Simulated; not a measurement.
Species: At59+. Configuration: [Ar] 3d8. All-electron calculation, scalar-relativistic Kohn-Sham, PBE, spin-unpolarised, spherical densities, point nucleus. Program: a radial shooting solver on a logarithmic mesh with Libxc functionals.

Normalised radial functions P(r) = r R(r), r in bohr:

r	2s
0.001717	1.3448
0.002165	1.5398
0.002753	1.7469
0.003472	1.9389
0.004413	2.1074
0.005566	2.2108
0.007075	2.2140
0.008995	2.0583
0.01134	1.7020
0.01442	1.0726
0.01819	0.1950
0.02312	-0.9487
0.02916	-2.1565
0.03706	-3.2830
0.04674	-3.9808
0.05942	-4.0638
0.07494	-3.4854
0.09526	-2.4337
0.1201	-1.3697
0.1527	-0.5680
0.1926	-0.1727
0.2448	-0.0325
0.3088	-0.0038
0.3925	-0.0002
0.495	0.0000
0.6293	0.0000
0.7936	0.0000
1.009	0.0000

2s: eigenvalue -21108 eV, 1 radial node at r = 0.0190 bohr, <r> = 0.0641 bohr, 90 % of the charge inside 0.0997 bohr.

Timing: the calculation behind this took 0.09 s (wall time) on one thread (processor not recorded).
